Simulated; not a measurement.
C$_{2}$H$_{10}$Si$_{2}$ (`C[SiH](C)[SiH3]`). The species carries charge 0 and has multiplicity 1.

```xyz
14

C    -0.565   -0.171   -1.770
Si    0.431    0.270   -0.241
C     1.331   -1.236    0.427
Si   -0.975    1.167    1.406
H    -1.072    0.706   -2.177
H     0.086   -0.578   -2.548
H    -1.323   -0.922   -1.536
H     1.435    1.316   -0.600
H     1.999   -1.652   -0.331
H     1.932   -0.981    1.303
H     0.623   -2.015    0.719
H    -0.210    1.537    2.630
H    -2.014    0.173    1.804
H    -1.678    2.385    0.914
```

Q: List the harmonic frequencies (cm⁻¹, unscaled) at PBE0-D4/def2-TZVP. (An estimate is asked.)

A: the program gave: 95, 128, 151, 158, 177, 205, 410, 471, 489, 617, 657, 701, 711, 767, 842, 864, 895, 911, 939, 941, 1271, 1278, 1445, 1447, 1454, 1458, 2179, 2199, 2209, 2212, 3047, 3048, 3129, 3130, 3137, 3137.

Q: Is this a minimum?

A: Yes, all 36 modes are real.

Q: Give the ideal-gas thermochemistry at 298.15 K and 1 bar (rigid rotor, harmonic oscillator; point group Cs, symmetry number 1).

A: Zero-point energy 280.6 kJ/mol; H(298) − E = 305.2 kJ/mol; entropy 365.9 J/(mol·K), of which translation 165.0, rotation 112.4, vibration 88.5; G(298) − E = 196.1 kJ/mol. Modes under 100 cm⁻¹ are hindered rotations or soft bends, so the harmonic entropy is rough.

Q: And at 400, 500, 600, 800 and 1000 K?

A: 
| T (K) | H − E (kJ/mol) | S (J/mol/K) | G − E (kJ/mol) |
| --- | --- | --- | --- |
| 400 | 320.0 | 408.5 | 156.6 |
| 500 | 337.1 | 446.5 | 113.8 |
| 600 | 356.2 | 481.3 | 67.4 |
| 800 | 399.4 | 543.2 | -35.2 |
| 1000 | 447.7 | 597.0 | -149.3 |

Wall-clock times of runs on this molecule (14 atoms): PBE0-D4/def2-TZVP relaxation, 11 s; PBE0-D4/def2-TZVP vibrational analysis, 1.7 min. They ran on 4 threads of Intel Xeon Platinum 8581C. The hosts were shared, so the times are rough. The program was a development build.
